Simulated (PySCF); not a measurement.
A PySCF script (with the pyscf-properties extension) for the NMR shieldings of Cu(THT)Cl ([Cl][Cu]<-[S]1CCCC1, C₄H₈ClCuS), on a PBE0-D3(BJ)/def2-SVP geometry:

```python
import basis_set_exchange as bse
import numpy as np
from pyscf import gto, dft
from pyscf.prop import nmr

atoms = """
Cu   -1.407846   -0.697949   -2.045507
S    -1.451697   -0.749630    0.154365
C    -0.963277    1.014086    0.456428
C     0.517491    0.997744    0.831678
C     1.160977   -0.207936    0.156947
C     0.246949   -1.383134    0.452078
H    -1.606180    1.416870    1.250678
H    -1.155828    1.573897   -0.468142
H     0.997953    1.943143    0.538523
H     0.620407    0.904406    1.924870
H     1.218304   -0.053526   -0.934122
H     2.181581   -0.393793    0.525973
H     0.408763   -2.255254   -0.195319
H     0.309666   -1.702929    1.503529
Cl   -1.110023   -0.482114   -4.107979
"""
names = {"Cu": "pcSseg-2", "S": "pcSseg-1", "C": "pcSseg-1", "H": "pcSseg-1", "Cl": "pcSseg-1"}
basis = {el: gto.basis.parse(bse.get_basis(n, elements=[el], fmt="nwchem")) for el, n in names.items()}
mol = gto.M(atom=atoms, basis=basis, charge=0, verbose=0)
mf = dft.RKS(mol, xc="B3LYP")
mf.grids.level = 2
mf.grids.alignment = dft.numint.BLKSIZE   # the property module wants whole blocks of grid points
mf.conv_tol = 1e-9
mf.kernel()

calc = nmr.RKS(mf)   # GIAO
C = mf.mo_coeff
Co = C[:, mf.mo_occ > 0]
resp = mf.gen_response(singlet=True, hermi=2)
def vind(x):   # induced exchange potential for any number of trial vectors
    d = np.einsum("pi,xij,qj->xpq", C, 2 * x.reshape(-1, C.shape[1], Co.shape[1]), Co, optimize=True)
    return np.einsum("xpq,pi,qj->xij", resp(d - d.transpose(0, 2, 1)), C, Co, optimize=True).ravel()
mo1, _ = nmr.rhf.solve_mo1(calc, with_cphf=vind)
sigma = calc.kernel(mo1)
for i, s in enumerate(sigma):   # ppm
    w = np.linalg.eigvalsh((s + s.T) / 2)
    print("%2d %-2s iso %8.1f  s11 %8.1f  s22 %8.1f  s33 %8.1f" % (i, mol.atom_pure_symbol(i), w.mean(), *w))
```

Task: Give the expected output.

Result: 
```
 0 Cu iso   1068.3  s11    412.7  s22    534.1  s33   2258.2
 1 S  iso    494.5  s11    260.9  s22    503.0  s33    719.7
 2 C  iso    136.8  s11     95.9  s22    147.1  s33    167.5
 3 C  iso    146.7  s11    118.7  s22    155.3  s33    166.1
 4 C  iso    142.1  s11    118.5  s22    146.8  s33    160.9
 5 C  iso    135.2  s11    100.9  s22    147.6  s33    157.1
 6 H  iso     28.3  s11     22.9  s22     26.1  s33     36.1
 7 H  iso     28.0  s11     21.2  s22     29.1  s33     33.7
 8 H  iso     29.0  s11     24.5  s22     26.0  s33     36.5
 9 H  iso     29.9  s11     24.5  s22     27.3  s33     38.0
10 H  iso     29.0  s11     24.0  s22     28.6  s33     34.5
11 H  iso     29.2  s11     24.2  s22     26.1  s33     37.2
12 H  iso     28.3  s11     23.1  s22     26.9  s33     34.8
13 H  iso     28.8  s11     23.0  s22     26.0  s33     37.4
14 Cl iso   1083.1  s11   1021.9  s22   1088.2  s33   1139.1
```

These numbers come from an equivalent density-fitted implementation of the same equations, which agrees with the script to about 0.01 ppm for H and up to a few tenths of a ppm for heavy atoms, so last digits may differ.

Task: Turn these shieldings into chemical shifts. Referencing at the same level of theory: ³³S (σ = 485.41 ppm) vs CS2; ¹³C (σ = 179.24 ppm), ¹H (σ = 31.38 ppm) vs TMS; ³⁵Cl (σ = 930.46 ppm) against HCl.

Result: Averaging equivalent atoms: S 1: -9; C 2/5: 43.2; C 3/4: 34.8; H 6/7/12/13: 3.03; H 8/9/10/11: 2.10; Cl 14: -153 ppm. No reference was computed at this level for Cu. 

Size and cost of the density-fitted run: 229 basis functions, 110 s wall time on 1 thread of an Intel Xeon, shared host; peak memory 1.3 GiB.
